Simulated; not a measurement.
The numbers below are computed, except where a source is named.
Trend from Rf+ to Hs+: ionisation energy by Delta-SCF between NIST ground configurations, and size. Code: a radial shooting solver on a logarithmic mesh with Libxc functionals. Model: scalar-relativistic Kohn-Sham, PBE, spin-polarised, spherical densities, point nucleus; open shells are filled with parallel spins first (spin-orbit coupling, left out, can overturn this in heavy ions).

species	configuration	configuration of the ion	IE (eV)	NIST (eV)	kind	-e(HOMO) (eV)	outermost	<r> outermost (bohr)
Rf+	[Rn] 5f14 6d1 7s2	[Rn] 5f14 7s2	13.822	14.35	theory	9.633 (6d)	7s	3.04
Db+	[Rn] 5f14 6d2 7s2	[Rn] 5f14 6d2 7s1	16.128	14	theory	11.119 (6d)	7s	2.92
Sg+	[Rn] 5f14 6d3 7s2	[Rn] 5f14 6d3 7s1	16.760	17.1	semi-emp.	12.525 (6d)	7s	2.83
Bh+	[Rn] 5f14 6d4 7s2	[Rn] 5f14 6d4 7s1	17.348	17.5	semi-emp.	13.813 (7s)	7s	2.74
Hs+	[Rn] 5f14 6d5 7s2	[Rn] 5f14 6d5 7s1	17.907	18.2	semi-emp.	14.265 (7s)	7s	2.66

Reference values: NIST Atomic Spectra Database (exp. = measured, semi-emp. = semi-empirical, theory = theoretical value adopted there). Open shells are spherical and high-spin; term and fine-structure splittings are not resolved. Spin-orbit splitting is averaged out at the scalar-relativistic level.

Time and hardware: 10 timed runs behind this took 0.51 to 0.56 s of wall time each (median 0.53 s), on one thread (processor not recorded).
